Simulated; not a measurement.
Two isomers of C3H9FSi: A = `FCCC[SiH3]`, B = `CC[SiH](C)F`.

Isolated molecules relaxed with PBE0-D4/def2-TZVP; ΔE leaves out vibrations. CCSD(T)/CBS adds triple-zeta CCSD(T) − MP2 to the extrapolated MP2 energy (def2 sets, frozen cores). Functionals use def2-TZVPP. B3LYP here is the variant with VWN-RPA as its local correlation; programs differ in this. Each species was taken in one conformer, which may not be the lowest.

Task: Which is lower in electronic energy at CCSD(T)/CBS, and by how much? (Estimate.)

Result: The calculation gave: B, by 266.1 kJ/mol.

Task: Give E(B) − E(A) in kJ/mol with HF/def2-TZVPP, ωB97M-V, r2SCAN-D4, MP2/def2-TZVPP, PBE0-D4, B3LYP, B2PLYP. (Estimate.)

Result: the program gave: HF/def2-TZVPP -257.4, ωB97M-V -262.2, r2SCAN-D4 -264.6, MP2/def2-TZVPP -272.0, PBE0-D4 -255.9, B3LYP -257.5, B2PLYP -263.2. None reverses the order clearly.

Largest T1 diagnostic: 0.010.

From PBE to PBE0 (25 % exact exchange), in def2-TZVPP and without D4, E(B) − E(A) moves by −5.3 kJ/mol.

Wall times of runs on species here (14 atoms): PBE0-D4/def2-TZVPP single point (2 runs), 1.3 to 3.4 s each; CCSD(T)/def2-TZVPP single point (2 runs), 75 s to 5 min each. They ran on 4 threads of AMD EPYC 9R45 or Arm Neoverse V2. The hosts were shared with other jobs. The program was a development build.
